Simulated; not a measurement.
Reactions of BrH4NOSi (`N[SiH](O)Br`).

Computed with an electronic-structure code on PBE0-D4/def2-TZVP structures; ΔE is electronic, products minus reactants. CCSD(T)/CBS adds triple-zeta CCSD(T) − MP2 to the extrapolated MP2 energy (def2 sets, frozen cores). This one scheme is used for every species. Double bonds are as drawn, so ΔE can hold a change between cis and trans. Functionals use def2-TZVPP. def2 core potentials past Kr. For Br, Ge, Sn outer-core shells are correlated without core-valence functions, which leaves a few kJ/mol of doubt a bond. Scalar relativity is left out up to krypton. One conformer a species, not always the lowest. Close contacts that the SMILES don't draw, and that count in the energies: Al···F 2.08 Å in `C=C(F)[SiH2][O][AlH2]`.

```json
{"reaction": "`N[SiH](O)Br` + `[OH][Ge]1([F])[CH2][O]1` → `N[Si](O)(F)Br` + `[OH][GeH]1[CH2][O]1`", "ωB97X-V (kJ/mol)": "-97", "MP2/CBS(def2) (kJ/mol)": "-104"}
{"reaction": "`N[SiH](O)Br` + `N[SiH](F)[SiH2][SiH3]` → `N[SiH](O)[SiH2][SiH3]` + `N[SiH](F)Br`", "ωB97X-V (kJ/mol)": "8", "MP2/CBS(def2) (kJ/mol)": "8"}
{"reaction": "`N[SiH](O)Br` + CH₃SH → `CS[SiH](N)O` + HBr", "ωB97X-V (kJ/mol)": "43", "MP2/CBS(def2) (kJ/mol)": "44"}
{"reaction": "`N[SiH](O)Br` + `C[O][Zn][O][SiH3]` → `CO[SiH](O)Br` + `[NH2][Zn][O][SiH3]`", "ωB97X-V (kJ/mol)": "-37", "MP2/CBS(def2) (kJ/mol)": "-40"}
{"reaction": "`N[SiH](O)Br` + `C=C(F)[SiH2][O][AlH2]` → `O[SiH](Br)[O][AlH2]` + `C=C(F)[SiH2]N`", "ωB97X-V (kJ/mol)": "13", "MP2/CBS(def2) (kJ/mol)": "12"}
{"reaction": "`N[SiH](O)Br` + `C[SiH2]C=N` → `C[SiH](N)Br` + `N=C[SiH2]O`", "ωB97X-V (kJ/mol)": "0", "MP2/CBS(def2) (kJ/mol)": "-1"}
{"reaction": "`N[SiH](O)Br` + `N[SiH2]O[SiH3]` → `N[SiH2]O[SiH](N)O` + `[SiH3]Br`", "ωB97X-V (kJ/mol)": "-18", "MP2/CBS(def2) (kJ/mol)": "-15"}
{"reaction": "`N[SiH](O)Br` + `C/C=N/CF` → `N[SiH](Br)CF` + `C/C=N/O`", "ωB97X-V (kJ/mol)": "255", "MP2/CBS(def2) (kJ/mol)": "280"}
{"reaction": "`N[SiH](O)Br` + `NCB(O)O` → `NC[SiH](N)O` + `OB(O)Br`", "ωB97X-V (kJ/mol)": "50", "MP2/CBS(def2) (kJ/mol)": "51"}
{"reaction": "`N[SiH](O)Br` + `[OH][SnH2][SiH2]Cl` → `N[SiH](Cl)Br` + `O[SiH2][SnH2][OH]`", "ωB97X-V (kJ/mol)": "22", "MP2/CBS(def2) (kJ/mol)": "21"}
```

Give the CCSD(T)/CBS values in the same order. (Estimate.)

The calculation gave: -104, 8, 43, -38, 14, 0, -18, 266, 51, 22 kJ/mol.

Largest T1 diagnostic: 0.016, for `C[O][Zn][O][SiH3]`.

Wall times of runs on species here (2 to 14 atoms): PBE0-D4/def2-TZVPP single point (31 runs), 0.35 to 5.5 s each on 2 to 4 threads, plus one NVIDIA H100 GPU for 3 of the runs; wB97X-V/def2-TZVPP single point (31 runs), 0.9 to 12 s each on 2 to 4 threads, plus one NVIDIA H100 GPU for 3 of the runs; PBE0-D4/def2-TZVP vibrational analysis (19 runs), 3.5 s to 3.7 min each on 2 to 4 threads, plus one NVIDIA H100 GPU for one of the runs; CCSD(T)/def2-TZVPP single point (29 runs), 0.89 s to 7.7 min each on 2 to 4 threads, plus one NVIDIA H100 GPU for 4 of the runs. They ran on various AMD EPYC, Arm Neoverse and Intel Xeon processors (where recorded). Some hosts and some GPUs were shared, and the program was a development build.
